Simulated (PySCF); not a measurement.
These 3 structures share the formula C5H8F3NO. Computed with PBE0-D3(BJ)/def2-SVP geometry optimisation, gas phase in PySCF. One conformer each; no zero-point energy, no entropy. No frequencies were run at this level. Point groups hold within 0.08 Å.

Question: Order them by energy at this level, lowest first, and give relative energies in kcal/mol.
A. `[CH3:1][CH2:2][NH:3][C:4](=[O:5])[CH2:6][C:7]([F:8])([F:9])[F:10]` with C1–C2–N3–C4 -109°, C2–N3–C4–O5 -3°, N3–C4–C6–C7 -129°
B. `[CH3:1][NH:2][C:3](=[O:4])[C@H:5]([CH3:6])[C:7]([F:8])([F:9])[F:10]` with C1–N2–C3–O4 -2°, N2–C3–C5–C6 76°
C. `[CH3:1][CH2:2][C:3](=[O:4])[NH:5][CH2:6][C:7]([F:8])([F:9])[F:10]` with C1–C2–C3–O4 15°, C2–C3–N5–C6 176°, C3–N5–C6–C7 -108°

Answer: C (0.0), B (0.4), A (2.4).

Neighbours under 2.5 kcal/mol apart (CCC(=O)NCC(F)(F)F and CNC(=O)[C@H](C)C(F)(F)F; CNC(=O)[C@H](C)C(F)(F)F and CCNC(=O)CC(F)(F)F) can change places with a better method, another conformer or zero-point energy.

| SMILES | E (Eh) | E rel (kcal/mol) | dipole (D) | point group | A, B, C (MHz) |
| --- | --- | --- | --- | --- | --- |
| CCC(=O)NCC(F)(F)F | -623.78889 | 0.0 | 3.33 | C1 | 3060, 619.1, 602.0 |
| CNC(=O)[C@H](C)C(F)(F)F | -623.78828 | 0.4 | 2.74 | C1 | 2053, 931.1, 856.5 |
| CCNC(=O)CC(F)(F)F | -623.78514 | 2.4 | 4.74 | C1 | 2799, 650.5, 624.2 |

Timing: 3 timed runs behind this (PBE0-D3(BJ)/def2-SVP geometry optimisation; inputs of 18 atoms) took 2 to 24 min of wall time each, on one thread of Intel Xeon at 2.5 GHz (where recorded). Some hosts were shared with other jobs, which can slow a run.
